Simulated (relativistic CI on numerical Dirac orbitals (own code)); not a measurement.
Computed by Dirac-Coulomb-Breit CI, separate exchange-only KLI orbitals for each configuration, QED by a radiative potential, unscaled Slater integrals (own radial code, finite nucleus).

CI space (outside the closed core [Ar] 3d10): 4s²4p⁶4d⁴, 4s²4p⁶4d³4f, 4s²4p⁵4d⁵, 4s²4p⁵4d⁴4f, 4s4p⁶4d⁵, 4s4p⁶4d⁴4f, 4s²4p⁶4d³5s, 4s²4p⁶4d²4f5s, 4s²4p⁶4d³5p, 4s²4p⁶4d³5d, 4s²4p⁵4d⁴5s, 4p⁶4d⁵4f, 4s²4p⁶4d³5f, 4s4p⁶4d³4f5s, 4s²4p⁶4d²5s5p, 4s²4p⁶4d³6s, 4s²4p⁶4d³6p, 4p⁶4d⁵5p, 4p⁶4d⁶, 4p⁵4d⁷, 4p⁵4d⁶4f, 4s²4p⁶4d²5s², 4s²4p⁶4d4f5s², 4s²4p⁵4d²4f5s², 4s4p⁶4d²4f5s². Double excitations out of closed p, d and f shells are left out; levels of such configurations are missing from the list, as are those of other unlisted configurations, and high levels can miss mixing partners. These lack a partner that the ground configuration has and come out too high: 4s²4p⁵4d⁴5s.

At this charge energies of transitions that change n are usually good to better than 1 %, and those within a shell (Δn = 0) to a few per cent.

Outline of the computed level scheme of Pa LII. Lowest level of each configuration: 4s²4p⁶4d⁴ ³P0 at 0.000 eV; 4s²4p⁵4d⁵ ⁵D°4 at 281.839 eV; 4s²4p⁶4d³4f ³H°4 at 320.525 eV.

Some strong electric-dipole decays among the lowest 45 levels: 4s²4p⁵4d⁵ ³D°1 → 4s²4p⁶4d⁴ ³P0 (3.2e+11 s⁻¹); 4s²4p⁵4d⁵ ³D°1 → 4s²4p⁶4d⁴ ⁵D2 (1.6e+10 s⁻¹); 4s²4p⁵4d⁵ ⁵P°3 → 4s²4p⁶4d⁴ ⁵D2 (9.9e+09 s⁻¹); 4s²4p⁵4d⁵ ⁵P°2 → 4s²4p⁶4d⁴ ⁵D1 (9.6e+09 s⁻¹); 4s²4p⁵4d⁵ ³P°2 → 4s²4p⁶4d⁴ ³F3 (9.5e+09 s⁻¹); 4s²4p⁵4d⁵ ⁵D°4 → 4s²4p⁶4d⁴ ³F4 (9.0e+09 s⁻¹); 4s²4p⁵4d⁵ ³D°3 → 4s²4p⁶4d⁴ ⁵D2 (5.6e+09 s⁻¹); 4s²4p⁵4d⁵ ³D°3 → 4s²4p⁶4d⁴ ³F4 (4.8e+09 s⁻¹).

LS names give the leading component of a level, which can be under half, so a name can repeat, a term be missing and a line seem to break the LS rules.

The run behind this took 21 s on one thread of Arm Neoverse N1. The host was shared with other jobs.
